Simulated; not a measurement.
Calculated with an electronic-structure code (gas phase, PBE0-D4/def2-TZVP geometries, no zero-point term in ΔE). CCSD(T)/CBS is the MP2 limit (def2-TZVPP, def2-QZVPP) plus CCSD(T) − MP2 in def2-TZVPP, frozen cores. DFT in def2-TZVPP. B3LYP here is the variant with VWN-RPA as its local correlation; programs differ in this. Each species was taken in one conformer, which may not be the lowest. Close contacts that the SMILES don't draw, and that count in the energies: S···Al 2.50 Å in `[CH3][AlH][CH2]S`.

`C=N[SiH2]S` + `C[CH2][AlH][CH3]` → `C=N[SiH2]C` + `[CH3][AlH][CH2]S`  (redistribution)

```tsv
level	ΔE (eV)
B97M-V	0.32
BLYP	0.36
PBE0	0.32
B3LYP	0.37
r2SCANh	0.29
RPA@PBE/def2-TZVPP	0.32
CCSD/def2-SVP	0.45
MP2/def2-QZVPP	0.34
```

Problem. What does CCSD(T)/CBS give? (Estimate.)

Solution. The program gave: +0.34 eV. The listed levels differ from it by -0.02, 0.02, -0.02, 0.03, -0.05, -0.02, 0.11, 0.00 eV.

Largest T1 diagnostic among the species: 0.013.

From BLYP to BHLYP (50 % exact exchange), in def2-TZVPP and without D4, ΔE moves by +0.05 eV. In def2-TZVPP, CCSD(T) changes the Hartree–Fock value by −0.16 eV (the triples alone add −0.03 eV) and MP2 changes it by −0.16 eV.

CCSD(T)/CBS has its own doubt, a few kJ/mol and more with outer-core shells, so smaller differences from it don't rank the levels.

Wall-clock times of runs on species here (9 to 13 atoms): PBE0-D4/def2-TZVPP single point (4 runs), 2 to 5 s each; PBE0-D4/def2-TZVP vibrational analysis (4 runs), 1.8 to 3.6 min each. They ran on 2 to 4 threads of various Arm Neoverse and Intel Xeon processors (where recorded). Some hosts were shared, and the program was a development build.
